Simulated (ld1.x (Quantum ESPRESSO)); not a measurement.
## PBE TM dataset for Ra (Z = 88), scalar-relativistic all-electron reference.

ld1.x (Quantum ESPRESSO) 7.5 input, shortened:

```
&input
   title='Ra', zed=88., rel=1, dft='PBE', iswitch=3,
   config='[Rn] 6d0 7s1.5 7p0'
 /
 &inputp
   pseudotype=2, tm=.true., lloc=0,
   nlcc=.true., new_core_ps=.true., rcore=1.75
 /
3
7P  2  1   0.00   0.00  4.15  4.15  0.0
6D  3  2   0.00   0.00  4.20  4.20  0.0
7S  1  0   1.50   0.00  3.90  3.90  0.0
 &test
   configts(1)='6d0 7s1.5 7p0'
 /
```

Poles of the logarithmic derivatives, all-electron (AE) and pseudo (PS). s: poles at 0.2, 3.3 (AE) and 0.2, 2.2, 4.5 (PS) Ry. p: poles at -1.4, 1.0, 4.4 (AE) and 0.7, 4.2 (PS) Ry. d: poles at 0.0, 2.3 (AE) and 0.0, 2.8 (PS) Ry. Test radius 4.56 bohr.

- Cutoffs needed: 6 Ry and 6 Ry (the cutoffs (Ry, on a coarse ladder) from which the occupation-weighted sum of valence levels, in a spherical-Bessel basis at the reference potential, stays within 10 and 1 mRy of its value at 400 Ry)
- Ghost test: no extra level below or beside the all-electron valence levels (p, d, s, f tested) (spherical-Bessel basis up to 400 Ry, 20 bohr box)
- Largest excitation error: -35 meV (all-electron minus pseudo) for 6d0 7s0 7p2, out of 7 test configurations

The calculation behind this took 2 s on one thread (processor not recorded).
